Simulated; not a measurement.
Reactions of CH$_{3}$ClSi (`C[Si]Cl`).

Gas-phase electronic energies from the program, PBE0-D4/def2-TZVP geometries. CCSD(T)/CBS is the MP2 limit (def2-TZVPP, def2-QZVPP) plus CCSD(T) − MP2 in def2-TZVPP, frozen cores. This one scheme is used for every species, atoms too. DFT in def2-TZVPP. No spin–orbit coupling; open shells (•) take unrestricted orbitals. Spin–orbit coupling would lower the free atoms: a little for C, Cl, Si. Each species was taken in one conformer, which may not be the lowest.

```json
{"reaction": "`C[Si]Cl` + HCl → `Cl[Si]Cl` + CH₄", "CCSD(T)/CBS(def2) (kcal/mol)": "-33.7"}
{"reaction": "`C[Si]Cl` → `[CH2]` (triplet) + `[SiH]Cl`", "CCSD(T)/CBS(def2) (kcal/mol)": "117.0"}
{"reaction": "`C[Si]Cl` + CH₃OH → `CO[Si]C` + HCl", "CCSD(T)/CBS(def2) (kcal/mol)": "-0.3"}
{"reaction": "`C[Si]Cl` + H₂O → `O[Si]Cl` + CH₄", "CCSD(T)/CBS(def2) (kcal/mol)": "-37.4"}
{"reaction": "`C[Si]Cl` + H₂ → `[SiH]Cl` + CH₄", "CCSD(T)/CBS(def2) (kcal/mol)": "?"}
{"reaction": "`C[Si]Cl` + `CNC` → `CN(C)[Si]Cl` + CH₄", "CCSD(T)/CBS(def2) (kcal/mol)": "-33.4"}
{"reaction": "`C[Si]Cl` → C• + Cl• + 3 H• + Si•", "CCSD(T)/CBS(def2) (kcal/mol)": "486.5"}
{"reaction": "`C[Si]Cl` + NH₃ → `C[Si]N` + HCl", "CCSD(T)/CBS(def2) (kcal/mol)": "5.2"}
{"reaction": "`C[Si]Cl` + CH₃SH → `CS[Si]Cl` + CH₄", "CCSD(T)/CBS(def2) (kcal/mol)": "?"}
{"reaction": "`C[Si]Cl` + CH₃SH → `C[Si]SC` + HCl", "CCSD(T)/CBS(def2) (kcal/mol)": "?"}
```

Question: Fill in the missing values. (Estimate.)

Answer: Computed: `C[Si]Cl` + H₂ → `[SiH]Cl` + CH₄: -3.2 kcal/mol; `C[Si]Cl` + CH₃SH → `CS[Si]Cl` + CH₄: -28.2 kcal/mol; `C[Si]Cl` + CH₃SH → `C[Si]SC` + HCl: +2.7 kcal/mol.

Largest T1 diagnostic: 0.014, for `CO[Si]C`.

Wall times of runs on species here (2 to 11 atoms): PBE0-D4/def2-TZVPP single point (18 runs), 0.05 to 4.4 s each; MP2/def2-QZVPP single point (5 runs), 12 to 31 s each. They ran on 2 to 4 threads of various AMD EPYC, Arm Neoverse and Intel Xeon processors (where recorded). Some hosts were shared, and the program was a development build.
